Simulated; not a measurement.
Eu IV, 60 electrons, occupied as [Kr] 4d10 4f6 5s1 5p6 5d1 (not the ground configuration).

Calculated with a radial shooting solver on a logarithmic mesh with Libxc functionals: scalar-relativistic Kohn-Sham, PBEsol, spin-unpolarised, spherical densities, point nucleus.

Energy parts (eV):
part                      energy
total                 -294889.10
kinetic                315929.12
electron-nucleus      -716839.94
Hartree                112471.40
exchange-correlation    -6449.67

Orbitals (lengths in bohr, moments of r in powers of bohr; r(90%) holds 90 % of the orbital's charge):
\begin{tabular}{lrrrr}
orbital & occ. & eigenvalue (eV) & <r^2> & r(90%) \\ \hline
1s & 2 & -48386.74 & 0.0006795 & 0.0404 \\
2s & 2 & -7975.963 & 0.01069 & 0.147 \\
2p & 6 & -7110.792 & 0.008594 & 0.137 \\
3s & 2 & -1783.349 & 0.07122 & 0.366 \\
3p & 6 & -1514.153 & 0.07135 & 0.371 \\
3d & 10 & -1154.128 & 0.06005 & 0.352 \\
4s & 2 & -382.5021 & 0.3609 & 0.812 \\
4p & 6 & -293.8121 & 0.4072 & 0.870 \\
4d & 10 & -170.2223 & 0.4916 & 0.978 \\
4f & 6 & -36.7661 & 0.9466 & 1.46 \\
5s & 1 & -75.7831 & 2.007 & 1.92 \\
5p & 6 & -53.4304 & 2.653 & 2.22 \\
5d & 1 & -26.1771 & 5.107 & 3.16 \\
\end{tabular}

The highest occupied level is 5d at -26.177 eV. The density falls to 0.001 e/bohr^3 at r = 3.50 bohr. Summed over all electrons, <r^2> = 38.04 bohr^2, which gives a Langevin (diamagnetic) susceptibility term of -30.1 x 10^-6 cm^3/mol.

Timing: the run behind this needed 0.23 s of wall time on one thread of Intel Xeon Platinum 8259CL. The host was shared with other jobs.
